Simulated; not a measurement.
Stretching the O5–H6 bond in FGaH4O (SMILES O.[F][GaH2]) (multiplicity 1 held, fragments rigid). Energies count from the point at 0.974 Å.
Geometry at that point (charge 0, multiplicity 1):
```csv
atom,x (Å),y (Å),z (Å)
Ga,0.3546,-0.4193,-0.0457
H,0.6278,-1.1926,1.2783
H,1.2666,-0.1870,-1.2956
F,-1.4140,-0.2832,-0.4327
O,0.0384,1.6280,0.6115
H,-0.9085,1.5997,0.3859
H,0.4416,2.3020,0.0500
```

Restricted levels (R-, RO-) in cc, def2 and unpolarised 6-31G sets keep to the state of the molecule at rest. Unrestricted levels (U-) break spin symmetry where that is lower. Curves can end on different states.

Cores are frozen in the correlated methods. Filled d and f shells under p-block atoms count as core.

Programs: an electronic-structure code. Values without a source in brackets are computed.

### Question
One of these levels gives 654.6 kJ/mol for the energy at R = 3.116 Å. Name it.
(A) U-SCS-MP2/cc-pVDZ
(B) R-CCSD/cc-pVDZ
(C) R-HF/cc-pVDZ
(D) R-MP2/cc-pVDZ

### Answer
D, R-MP2/cc-pVDZ. The others give 891.8 (R-HF/cc-pVDZ), 532.6 (U-SCS-MP2/cc-pVDZ), 588.9 (R-CCSD/cc-pVDZ). With the bond stretched this far, R-CCSD on its closed-shell reference ends too high, as do R-HF and R-MP2 here: this is a failure of these methods, not the bond's true energy.

Doubts at one or more of the structures used: a restricted determinant that unrestricted orbitals would lower (R-HF/cc-pVDZ, R-MP2/cc-pVDZ, R-CCSD/cc-pVDZ); a spin-contaminated determinant (U-SCS-MP2/cc-pVDZ); other coupled-cluster roots lie near (R-CCSD/cc-pVDZ); T1 above 0.05 (R-CCSD/cc-pVDZ).
